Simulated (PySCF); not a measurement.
Computed properties of 1,1-difluoro-2-methylprop-1-ene (C4H6F2), SMILES C(F)(F)=C(C)C

1,1-difluoro-2-methylprop-1-ene (C4H6F2), SMILES CC(C)=C(F)F. Coordinates come from a PBE0-D3(BJ)/def2-SVP optimisation. The values are those of a single conformer. All values are computed for the isolated molecule unless a solvent is named; none is compared with measurement here.

**Structure.** The optimised structure has C2v symmetry. All 30 harmonic modes at PBE0-D3(BJ)/def2-SVP (PySCF) are real, so it is a minimum. With heavy atoms numbered as in [CH3:1][C:2]([CH3:3])=[C:4]([F:5])[F:6], the shortest bond between them is C4–F5 at 1.317 Å and the longest C1–C2 at 1.497 Å.

**Vibrations.** The strongest infrared lines (harmonic, unscaled, degenerate partners summed) lie at 1865 cm⁻¹ (203 km/mol, C 96 %), 1346 cm⁻¹ (165 km/mol, C 58 %, H 27 %, F 16 %), 1206 cm⁻¹ (160 km/mol, C 57 %, H 28 %, F 15 %). The softest mode is at 152 cm⁻¹ and the zero-point energy is 58.6 kcal/mol.

**Electronic structure.** M06-2X/def2-TZVP (PySCF) places the frontier levels at -8.12 and 1.78 eV, a gap of 9.90 eV, and gives a dipole moment of 1.79 D and a mean polarisability of 49.6 bohr³. PBE/def2-TZVP (PySCF) at the same geometry gives -5.57 and -0.06 eV, so its gap is 4.39 eV narrower. An orbital gap is neither the optical nor the fundamental gap.

**Excitations.** TDA-B3LYP/def2-SVPD (PySCF) has S1 at 6.02 eV (206 nm, f = 0.000, dark); the most intense of the 10 singlets computed lies at 7.81 eV (f = 0.47). T1 (TDA) is at 4.53 eV, 1.49 eV under S1. TDA-PBE/def2-SVPD (PySCF) puts S1 at 5.57 eV. No vertical singlet excitation falls in the visible range (under 3.1 eV).

**NMR.** GIAO shifts at PBE0/pcSseg-1 (PySCF) (non-relativistic, atoms alike by connectivity averaged): ¹³C from 17.8 to 163.6 ppm against TMS; ¹H at 1.9 ppm against TMS; ¹⁹F at -105.2 ppm against CFCl3.
